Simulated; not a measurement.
Reaction (formal exchange of groups at the Sn–Ga bond): `[CH3][GaH][SnH3]` + `C=C=C(N)F` → `C=C=[C](F)[SnH3]` + `[CH3][GaH][NH2]`

Computed with an electronic-structure code on PBE0-D4/def2-TZVP structures; ΔE is electronic, products minus reactants. CCSD(T)/CBS is the MP2 limit (def2-TZVPP, def2-QZVPP) plus CCSD(T) − MP2 in def2-TZVPP, frozen cores. Functionals use def2-TZVPP. Elements past krypton have def2 core potentials. For Ga, Sn outer-core shells are correlated without core-valence functions, which leaves a few kJ/mol of doubt a bond. Scalar relativity is left out up to krypton. Each species was taken in one conformer, which may not be the lowest.

| level | ΔE (kJ/mol) |
| --- | --- |
| PBE | -9.3 |
| PBE0 | -7.3 |

**Question.** What does CCSD(T)/CBS give? (Best estimate.)

**Answer.** The calculation gave: -33.7 kJ/mol. The listed levels differ from it by 24.4, 26.4 kJ/mol.

Largest T1 diagnostic among the species: 0.014.

In def2-TZVPP, CCSD(T) changes the Hartree–Fock value by −14.7 kJ/mol (the triples alone add −2.7 kJ/mol) and MP2 changes it by −18.7 kJ/mol.

CCSD(T)/CBS has its own doubt, a few kJ/mol and more with outer-core shells, so smaller differences from it don't rank the levels.

Wall-clock times of runs on species here (9 to 10 atoms): PBE0-D4/def2-TZVPP single point (4 runs), 1.6 to 3.4 s each; PBE0-D4/def2-TZVP vibrational analysis (3 runs), 64 s to 2.5 min each. They ran on 2 to 4 threads of various AMD EPYC, Arm Neoverse and Intel Xeon processors (where recorded). Some hosts were shared with other jobs. The program was a development build.
